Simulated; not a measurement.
Relaxation of a periodic cell of 13 atoms, Hf₄BS₈ (surface 1T-HfS2 monolayer, adsorbate B), to a largest force component of 0.08 eV/Å in at most 25 steps.

Computed with DFT LDA, scalar-relativistic, plane waves, PAW. Settings: cutoff 420 eV, k mesh 2x2x1, fermi-dirac smearing 0.02 eV, spin collinear.

```xyz
13
Lattice="7.3000 0.0000 0.0000 -3.6500 6.3220 0.0000 0.0000 0.0000 15.9000" Properties=species:S:1:pos:R:3:forces:R:3
Hf 0.000 0.000 2.450 -0.03 0.08 -0.92
S 1.825 1.054 3.900 0.00 0.02 -0.28
S 0.000 2.107 1.000 -0.11 0.01 0.88
Hf -1.825 3.161 2.450 0.06 -0.23 -1.65
S 0.000 4.215 3.900 1.08 0.81 1.22
S -1.825 5.268 1.000 0.02 -0.14 0.74
Hf 3.650 0.000 2.450 -0.06 0.15 -0.93
S 5.475 1.054 3.900 -0.19 -0.88 1.09
S 3.650 2.107 1.000 0.12 0.00 0.85
Hf 1.825 3.161 2.450 0.01 -0.03 -0.99
S 3.650 4.215 3.900 -1.03 0.58 1.26
S 1.825 5.268 1.000 0.01 -0.01 0.32
B 1.881 5.098 4.280 0.10 -0.35 -1.61
```

**Question.** Where does it end, and by what steps?

**Answer.** The run converged. Limits of this set-up: coarse k mesh, slab without dipole correction. After 5 steps the energy has fallen by 1.561 eV; B13 moved furthest, 0.40 Å.

```json
{"step": "0", "energy less start (eV)": "0.0000", "largest force component (eV/Å)": "1.652", "accepted": "yes"}
{"step": "1", "energy less start (eV)": "-0.8374", "largest force component (eV/Å)": "1.505", "accepted": "yes"}
{"step": "2", "energy less start (eV)": "-1.4463", "largest force component (eV/Å)": "0.695", "accepted": "yes"}
{"step": "3", "energy less start (eV)": "-1.5293", "largest force component (eV/Å)": "0.369", "accepted": "yes"}
{"step": "4", "energy less start (eV)": "-1.5582", "largest force component (eV/Å)": "0.145", "accepted": "yes"}
{"step": "5", "energy less start (eV)": "-1.5606", "largest force component (eV/Å)": "0.037", "accepted": "yes"}
```

```xyz
13
Lattice="7.3000 0.0000 0.0000 -3.6500 6.3220 0.0000 0.0000 0.0000 15.9000" Properties=species:S:1:pos:R:3
Hf -0.037 -0.036 2.356
S 1.830 1.041 3.741
S -0.077 2.140 1.098
Hf -1.823 3.147 2.598
S 0.182 4.302 4.062
S -1.822 5.162 1.097
Hf 3.692 -0.035 2.356
S 5.479 0.841 4.062
S 3.733 2.140 1.095
Hf 1.828 3.194 2.355
S 3.485 4.302 4.063
S 1.829 5.256 0.881
B 1.832 5.255 3.917
```

Run time: 43 s on 4 threads of Intel(R) Xeon(R) Platinum 8488C (Sapphire Rapids), on a shared host, peak memory 1.7 GiB.
